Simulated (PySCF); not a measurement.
A side-by-side comparison of computed properties.

First species: C₆H₁₀N₂Si.
Geometry (GFN2-xTB, Å), atoms numbered from 1 in this order:
```
atom  x, y, z in Å
C1     2.2331   -0.7762   -0.0334
N2     1.9125    0.4847   -0.6701
C3     0.5338    0.9268   -0.4878
C4     0.0871    0.9694    0.9533
C5    -0.9424    0.2351    1.3355
C6    -1.6683   -0.5939    0.3056
C7    -3.0542   -0.2439    0.2748
N8    -4.1577    0.0604    0.2420
Si9   -0.7771   -0.1783   -1.3584
H10    3.2677   -1.0267   -0.2645
H11    2.1085   -0.7699    1.0590
H12    1.5901   -1.5542   -0.4442
H13    2.5485    1.2001   -0.3274
H14    0.4955    1.9429   -0.8985
H15    0.6549    1.5757    1.6463
H16   -1.3044    0.2077    2.3534
H17   -1.6053   -1.6567    0.5640
H18   -1.6439    0.5960   -2.2446
H19   -0.2880   -1.3898   -2.0125
```

Second species: C₆H₁₅PS.
SMILES with atom numbers: `[CH3:1][CH2:2][CH2:3][CH2:4][P@H:5](=[S:6])[CH2:7][CH3:8]` (hydrogens: H9, H10, H11 on C1; H12, H13 on C2; H14, H15 on C3; H16, H17 on C4; H18 on P5; H19, H20 on C7; H21, H22, H23 on C8)

Levels: PBE0/pcSseg-1 for HOMO energy, LUMO energy and HOMO–LUMO gap. Geometries: GFN2-xTB. All species are isolated and taken at one optimised geometry, non-relativistic unless stated; the electronic structure was computed with PySCF and density fitting.

Dipoles, sizes and rotational constants follow the conformer. The torsions of the flexible species, by atom-mapped SMILES:
- `[CH3:1][CH2:2][CH2:3][CH2:4][P@H:5](=[S:6])[CH2:7][CH3:8]`: C1–C2–C3–C4 -178°, C2–C3–C4–P5 -62°, C3–C4–P5–S6 -44°, C4–P5–C7–C8 -173°

The conformers of `CN[C@@H]1C=C[C@@H](C#N)[SiH2]1` aren't listed.

Values for the first species:

* HOMO energy: -6.68 eV
* LUMO energy: -0.27 eV
* HOMO–LUMO gap: 6.41 eV

Problem. Estimate the same properties for the second species, and the change in each.

Solution. 
| property | first | second | second less first |
| --- | --- | --- | --- |
| HOMO energy | -6.68 eV | -6.52 eV | +0.16 eV |
| LUMO energy | -0.27 eV | 0.69 eV | +0.96 eV |
| HOMO–LUMO gap | 6.41 eV | 7.21 eV | +0.80 eV |

Time and hardware: of two timed runs behind this (PBE0/pcSseg-1 NMR shielding; inputs of 19 to 23 atoms), the shorter took 53 s of wall time and the longer 54 s, on one thread of Intel Xeon Platinum 8375C (where recorded). Some hosts were shared with other jobs.
